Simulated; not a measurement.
Kinetic energies: the exact non-interacting value of the Kohn-Sham orbitals and orbital-free approximations, as 100 (|E| - |E exact|)/|E exact|, negative where the magnitude is too small. Species: Ne8+ [He]; Rn [Rn]; Rg [Rn] 5f14 6d10 7s1. All-electron calculation, non-relativistic Kohn-Sham, r2SCAN, spin-polarised, spherical densities, point nucleus; meta-GGA in the generalised Kohn-Sham scheme. Program: a radial shooting solver on a logarithmic mesh with Libxc functionals. Every spin shell is full or empty, so the densities are truly spherical. Functionals are evaluated on that one density, not self-consistently.

functional          Ne8+       Rn       Rg
exact (hartree)  93.8672  21866.5  40075.5
Thomas-Fermi       -8.60    -4.49    -4.14
von Weizsacker     0.00   -65.44   -68.30
LC94               +2.03    +0.05    +0.05
APBEK              +1.88    +0.07    +0.06
Perdew 92          +2.54    -0.64    -0.61
Thakkar            +2.24    -0.78    -0.85
PG1               +54.91   +12.08   +10.95
DePristo-Kress     +2.66    -0.18    -0.19
Ernzerhof          +6.38    -0.45    -0.44

Timing: 3 timed runs behind this needed 0.1 to 0.57 s of wall time each, on one thread (processor not recorded).
